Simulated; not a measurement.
All-electron atom: Ga IV in [Ne] 3s2 3p5.5 3d10 4d0.5 (fractional occupations, a model configuration). Method: Dirac Kohn-Sham, PBE, spin-unpolarised, spherical densities, point nucleus; open shells are shared between the two j in proportion to 2j + 1; computed with a radial shooting solver on a logarithmic mesh with Libxc functionals.

Unscreened Slater integrals over Kohn-Sham orbitals (hartree). Large and small components are both included. Empty in this configuration: 4s1/2.

integral,value
"F0(4d5/2,4d5/2)",0.28258
"F2(4d5/2,4d5/2)",0.14857
"F4(4d5/2,4d5/2)",0.099035
"F0(4d5/2,4d3/2)",0.28292
"F2(4d5/2,4d3/2)",0.14875
"G2(4d5/2,4d3/2)",0.14874
"G4(4d5/2,4d3/2)",0.099138
"F0(4d5/2,3d5/2)",0.37782
"F2(4d5/2,3d5/2)",0.060807
"F4(4d5/2,3d5/2)",0.026208
"G0(4d5/2,3d5/2)",0.025816
"G2(4d5/2,3d5/2)",0.025371
"G4(4d5/2,3d5/2)",0.018200
"F0(4d5/2,3d3/2)",0.37804
"F2(4d5/2,3d3/2)",0.060536
"G2(4d5/2,3d3/2)",0.025331
"G4(4d5/2,3d3/2)",0.018151
"F0(4d5/2,4s1/2)",0.33685
"G2(4d5/2,4s1/2)",0.10842
"F0(4d3/2,4d3/2)",0.28326
"F2(4d3/2,4d3/2)",0.14894
"F0(4d3/2,3d5/2)",0.37848
"F2(4d3/2,3d5/2)",0.060901
"G2(4d3/2,3d5/2)",0.025196
"G4(4d3/2,3d5/2)",0.018098
"F0(4d3/2,3d3/2)",0.37869
"F2(4d3/2,3d3/2)",0.060627
"G0(4d3/2,3d3/2)",0.025693
"G2(4d3/2,3d3/2)",0.025229
"F0(4d3/2,4s1/2)",0.33751
"G2(4d3/2,4s1/2)",0.10945
"F0(3d5/2,3d5/2)",1.2055
"F2(3d5/2,3d5/2)",0.56201
"F4(3d5/2,3d5/2)",0.35046
"F0(3d5/2,3d3/2)",1.2092
"F2(3d5/2,3d3/2)",0.56366
"G2(3d5/2,3d3/2)",0.56290
"G4(3d5/2,3d3/2)",0.35104
"F0(3d5/2,4s1/2)",0.59269
"G2(3d5/2,4s1/2)",0.064880
"F0(3d3/2,3d3/2)",1.2129
"F2(3d3/2,3d3/2)",0.56534
"F0(3d3/2,4s1/2)",0.59313
"G2(3d3/2,4s1/2)",0.064119
"F0(4s1/2,4s1/2)",0.47120

The calculation behind this needed 0.11 s (wall time) on one thread (processor not recorded).
